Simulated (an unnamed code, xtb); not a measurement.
One start, two levels: C5H6Si (intended: SMILES [SiH]1=CC=CC=C1), flat, all ring bonds of one length, slightly longer.

```xyz
12

Si    -0.0838     1.1683    -1.0724
C      1.2914     0.3305    -0.8928
C      1.3769    -0.8615     0.2013
C      0.0872    -1.2157     1.1159
C     -1.2880    -0.3780     0.9364
C     -1.3735     0.8140    -0.1578
H     -0.1614     2.2498    -2.0651
H      2.1525     0.5671    -1.5035
H      2.2958    -1.4212     0.3213
H      0.1444    -2.0122     1.8470
H     -2.1498    -0.6147     1.5475
H     -2.2917     1.3735    -0.2777
```
Charge 0, spin multiplicity 1.

With GFN2-xTB as run in xtb 6.7.1 the first stationary point (minimum) lies 519.5 kJ/mol below the start; the intended bonds are there; point group C2v.

Problem. What does PBE-D3(BJ)/def2-TZVP, restricted in the unnamed code give from the same start?

Solution. The same connectivity: the first stationary point (minimum) lies 367.5 kJ/mol below the start; the intended bonds are there; point group C2v.
Bond lengths (Å): Si1–C2 1.774, Si1–C6 1.774, Si1–H7 1.487, C2–C3 1.401, C2–H8 1.091, C3–C4 1.403, C3–H9 1.095, C4–C5 1.403, C4–H10 1.092, C5–C6 1.401, C5–H11 1.095, C6–H12 1.091; angles (°): C2–Si1–C6 109.8, C2–Si1–H7 125.1, C6–Si1–H7 125.1, Si1–C2–C3 116.7, Si1–C2–H8 124.7, C3–C2–H8 118.7, C2–C3–C4 125.8, C2–C3–H9 117.7, C4–C3–H9 116.5, C3–C4–C5 125.3, C3–C4–H10 117.3, C5–C4–H10 117.3, C4–C5–C6 125.8, C4–C5–H11 116.5 (the first ones only).  Bonds are judged by distance (1.2 times the sum of covalent radii, 1.32 for bridging hydrogen, 1.5 where pieces are held stiffly; atoms across a flat four-ring of two O, N, S or halogen bridges, and doubly bridged s-block atoms, are not joined).
